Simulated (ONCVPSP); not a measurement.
**Logarithmic derivatives: magnesium (Mg), ONCV**

```json
{"Element": "magnesium", "Generator": "ONCVPSP 4.0.1", "Type": "optimised norm-conserving Vanderbilt (ONCV)", "Functional": "LDA (Perdew-Wang 92)", "Relativity": "scalar-relativistic", "Frozen core": "[Ne]", "Valence charge": "2", "Reference configuration": "3s2", "Partial waves": "3s: rc 2.25 bohr, ncon 4, nbas 8, qcut 2.6 1/bohr, 3 projectors, debl 0.4 Ha; p scattering state at 0.26 Ha: rc 2.25 bohr, ncon 3, nbas 7, qcut 3 1/bohr, 3 projectors, debl 0.8 Ha; d scattering state at 0.22 Ha: rc 1.90 bohr, ncon 4, nbas 8, qcut 6 1/bohr, 2 projectors, debl 0.9 Ha", "Local potential": "polynomial inside 1.25 bohr (lpopt 5, dvloc0 0 Ha)", "Core correction": "Teter function, fcfact 3.75, rcfact 1.45"}
```

The phase is arctan(r·R′/R) of the radial function R(r), unwrapped; energies in Ha, scanned from -2 to 5 Ha. A pole is an energy at which the radial function vanishes at the test radius. The pseudo phase is shifted by a multiple of π to meet the all-electron one at the reference energy, and phase errors are pseudo minus all-electron; the curves can meet again beyond the range given. Levels narrower than the energy grid can be missing from the lists of poles.

| channel | radius (bohr) | reference energy (Ha) | poles, all-electron | poles, pseudo | unbroken range about the reference energy with phases within 0.05 rad | phase error 1 Ha above the reference energy (rad) |
| --- | --- | --- | --- | --- | --- | --- |
| s | 2.28 | -0.18 | 1.23 | 1.23, 2.64 | below 2.3 | -0.000 |
| p | 2.28 | 0.26 | -1.70, 1.61 | 1.61, 4.49 | -1.5 to 3.0 | +0.000 |
| d | 1.93 | 0.22 | 2.47 | 2.47 | the whole range | +0.000 |

Note: ghosts flagged at negative energy: s at -249.3 eV, p at -1511.2 eV; GHOST(+) flagged for s at 70.1 eV, p at 403.0 eV. A true bound ghost makes a file unfit for plane-wave use.

Phases in the d channel:

| E (Ha) | all-electron | pseudo |
| --- | --- | --- |
| -1.98 | 1.257 | 1.257 |
| -1.80 | 1.241 | 1.241 |
| -1.62 | 1.222 | 1.222 |
| -1.44 | 1.201 | 1.201 |
| -1.26 | 1.175 | 1.175 |
| -1.08 | 1.145 | 1.145 |
| -0.90 | 1.108 | 1.108 |
| -0.72 | 1.061 | 1.061 |
| -0.54 | 1.002 | 1.002 |
| -0.36 | 0.924 | 0.924 |
| -0.18 | 0.818 | 0.818 |
| 0.00 | 0.667 | 0.667 |
| 0.18 | 0.451 | 0.451 |
| 0.36 | 0.148 | 0.148 |
| 0.54 | -0.222 | -0.222 |
| 0.72 | -0.577 | -0.577 |
| 0.90 | -0.852 | -0.852 |
| 1.08 | -1.045 | -1.045 |
| 1.26 | -1.182 | -1.182 |
| 1.44 | -1.281 | -1.281 |
| 1.62 | -1.356 | -1.356 |
| 1.80 | -1.415 | -1.415 |
| 1.98 | -1.465 | -1.465 |
| 2.16 | -1.507 | -1.507 |
| 2.34 | -1.545 | -1.545 |
| 2.52 | -1.581 | -1.581 |
| 2.70 | -1.615 | -1.615 |
| 2.88 | -1.651 | -1.651 |
| 3.06 | -1.688 | -1.688 |
| 3.24 | -1.731 | -1.730 |
| 3.42 | -1.781 | -1.780 |
| 3.60 | -1.845 | -1.844 |
| 3.78 | -1.932 | -1.930 |
| 3.96 | -2.062 | -2.058 |
| 4.14 | -2.278 | -2.269 |
| 4.32 | -2.662 | -2.641 |
| 4.50 | -3.246 | -3.212 |
| 4.68 | -3.766 | -3.738 |
| 4.86 | -4.073 | -4.053 |

Time and hardware: the ONCVPSP run behind this took 4.3 s (wall time) on one thread (processor not recorded).
